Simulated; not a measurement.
Computed with an electronic-structure code on PBE0-D4/def2-TZVP structures; ΔE is electronic, products minus reactants. CCSD(T)/CBS adds triple-zeta CCSD(T) − MP2 to the extrapolated MP2 energy (def2 sets, frozen cores). This one scheme is used for every species. DFT in def2-TZVPP. B3LYP here is the variant with VWN-RPA as its local correlation; programs differ in this. Scalar relativity is left out up to krypton. Each species was taken in one conformer, which may not be the lowest.

Reaction (ligand exchange at a Zn–C bond): `[CH3][Zn][CH2]O` + `[SiH3]N[SiH3]` → `[CH3][Zn][N]([SiH3])[SiH3]` + CH₃OH

| level | ΔE (kcal/mol) | difference from CCSD(T)/CBS |
| --- | --- | --- |
| PBE-D4 | -19.8 | 3.6 |
| r2SCAN-D4 | -22.2 | 1.2 |
| PBE0-D4 | -21.6 | 1.8 |
| B3LYP-D4 | -21.5 | 1.9 |
| ωB97X-V | -21.9 | 1.5 |
| ωB97M-V | -21.2 | 2.2 |
| B2PLYP | -21.9 | 1.5 |
| PBE | -18.6 | 4.8 |
| r2SCAN | -21.8 | 1.6 |
| PBE0 | -20.5 | 2.9 |
| B3LYP | -19.7 | 3.7 |
| HF/def2-TZVPP | -24.6 | -1.2 |
| MP2/def2-TZVPP | -24.4 | -1.0 |
| SCS-MP2/def2-TZVPP | -24.2 | -0.8 |
| CCSD/def2-TZVPP | -23.5 | -0.1 |
| CCSD(T)/def2-TZVPP | -23.7 | -0.3 |
| HF/def2-QZVPP | -25.1 | -1.7 |
| MP2/def2-QZVPP | -24.4 | -1.0 |
| SCS-MP2/def2-QZVPP | -24.3 | -0.9 |
| HF/CBS(def2) | -25.2 | -1.8 |
| MP2/CBS(def2) | -24.2 | -0.8 |
| CCSD/CBS(def2) | -23.3 | 0.1 |
| CCSD(T)/CBS | -23.4 | 0 |

Largest T1 diagnostic among the species: 0.014.

From PBE to PBE0 (25 % exact exchange), in def2-TZVPP and without D4, ΔE moves by −1.9 kcal/mol. The D4 term adds −1.8 kcal/mol with B3LYP and −1.1 kcal/mol with PBE0; it sums over pairs of atoms, weighted by their polarisabilities, and B3LYP, whose exchange is more repulsive, gets the larger term.

CCSD(T)/CBS has its own doubt, a few kJ/mol, so smaller differences from it don't rank the levels.

Wall times of runs on species here (6 to 14 atoms): PBE-D4/def2-TZVPP single point (4 runs), 1.4 to 3.6 s each on 2 to 4 threads, plus one NVIDIA H100 GPU for one of the runs; PBE0-D4/def2-TZVP vibrational analysis (3 runs), 29 s to 2.8 min each on 2 threads, plus one NVIDIA H100 GPU for one of the runs. They ran on AMD EPYC 7R13 or Arm Neoverse V1 (where recorded). Some hosts and some GPUs were shared, so the times are rough. The program was a development build.
